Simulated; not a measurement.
Consider the ligand exchange at the Si–N bond: `N[Si](Cl)(Cl)Cl` + CH₃NH₂ → `CN[Si](Cl)(Cl)Cl` + NH₃.

Calculated with an electronic-structure code (gas phase, PBE0-D4/def2-TZVP geometries, no zero-point term in ΔE). CCSD(T)/CBS is the MP2 limit (def2-TZVPP, def2-QZVPP) plus CCSD(T) − MP2 in def2-TZVPP, frozen cores. This one scheme is used for every species. Functionals use def2-TZVPP. Each species was taken in one conformer, which may not be the lowest.

| level | ΔE (eV) |
| --- | --- |
| revPBE-D4 | -0.09 |
| r2SCANh-D4 | -0.07 |
| ωB97X-V | -0.07 |
| PBE | -0.04 |
| CAM-B3LYP | -0.03 |
| LC-ωPBE | -0.03 |
| CCSD(T)/def2-SVP | -0.09 |
| MP2/def2-TZVPP | -0.10 |

(1) What does CCSD(T)/CBS give? (Best estimate.)

Largest T1 diagnostic among the species: 0.009.

## Answers

(1) The program gave: -0.09 eV. The listed levels differ from it by 0.00, 0.02, 0.02, 0.05, 0.06, 0.06, 0.00, -0.01 eV.

Leaving LDA and LC-ωPBE aside and taking each functional with its dispersion term where it has one, the values, not all of them listed here, spread over 0.05 eV, from BLYP-D4 to B2PLYP. LDA lies −0.04 eV from PBE without D4. In def2-TZVPP, CCSD(T) changes the Hartree–Fock value by −0.09 eV (the triples alone add −0.02 eV) and MP2 changes it by −0.11 eV. The D4 term adds −0.07 eV with B3LYP and −0.04 eV with PBE0; it sums over pairs of atoms, weighted by their polarisabilities, and B3LYP, whose exchange is more repulsive, gets the larger term.

B3LYP here is the variant with VWN-RPA as its local correlation; programs differ in this.

CCSD(T)/CBS has its own doubt, a few kJ/mol and more with outer-core shells, so smaller differences from it don't rank the levels.

Wall-clock times of runs on species here (4 to 10 atoms): revPBE-D4/def2-TZVPP single point (4 runs), 0.56 to 1.6 s each on 2 to 8 threads; LC-wPBE/def2-TZVPP single point (3 runs), 0.75 to 2 s each on 2 to 8 threads; CCSD(T)/def2-QZVPP single point, 10 s on 2 threads; PBE0-D4/def2-TZVP vibrational analysis (4 runs), 7.5 s to 2 min each on 2 to 8 threads. They ran on AMD EPYC 7R13 or Arm Neoverse V2 (where recorded). Some hosts were shared with other jobs. The program was a development build.
